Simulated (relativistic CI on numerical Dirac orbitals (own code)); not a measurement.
# Radial parameters of Md⁶⁴⁺

These numbers are calculated, not measured: Dirac-Coulomb-Breit CI, separate exchange-only KLI orbitals for each configuration, model QED, unscaled Slater integrals (own radial code, finite nucleus).

Slater integrals F^k, G^k are unscaled and averaged over j, outside the closed core [Ar] 3d10; ζ comes from projecting the Hamiltonian with its Breit term on Σ l·s of the shell.

- 4s2 4p6 4d: ζ(4d) = 314790 cm⁻¹; <r>(4d) = 0.2658, <r^2>(4d) = 0.08099 (bohr units).
- 4s2 4p6 4f: ζ(4f) = 68998 cm⁻¹; <r>(4f) = 0.242, <r^2>(4f) = 0.06587 (bohr units).
- 4s2 4p5 4d2: ζ(4p) = 2.7116e+06, F^2(4d,4d) = 373000, F^4(4d,4d) = 254260, F^2(4p,4d) = 371260, G^1(4p,4d) = 453820, G^3(4p,4d) = 291490, ζ(4d) = 314070 cm⁻¹; <r>(4p) = 0.2658, <r^2>(4p) = 0.0805, <r>(4d) = 0.2658, <r^2>(4d) = 0.081 (bohr units).

Question: Give the Racah parameters of the d shell in 4s2 4p5 4d2.

Answer: B = F²/49 − 5F⁴/441 = 4729 cm⁻¹ and C = 35F⁴/441 = 20179 cm⁻¹.

Averages of the first 10 configurations, taken without configuration mixing, which lowers the lowest level and can move excited configurations by several eV; other configurations of the list can lie among them:

```
Configuration  Parity  States  Average energy above the lowest level (eV)
   4s2 4p6 4d    even      10                                        60.9
   4s2 4p6 4f     odd      14                                       427.7
  4s2 4p5 4d2     odd     270                                       554.7
4s2 4p5 4d 4f    even     840                                       917.8
   4s 4p6 4d2    even      90                                      1092.8
 4s 4p6 4d 4f     odd     280                                      1456.1
   4s2 4p6 5s    even       2                                      1270.4
   4s2 4p6 5p     odd       6                                      1512.0
      4p6 4d3    even     120                                      2132.1
      4p5 4d4     odd    1260                                      2621.3
```

Timing: the calculation behind this took 1.7 s (wall time) on one thread of Arm Neoverse V2. The host was shared with other jobs, which can slow a run.
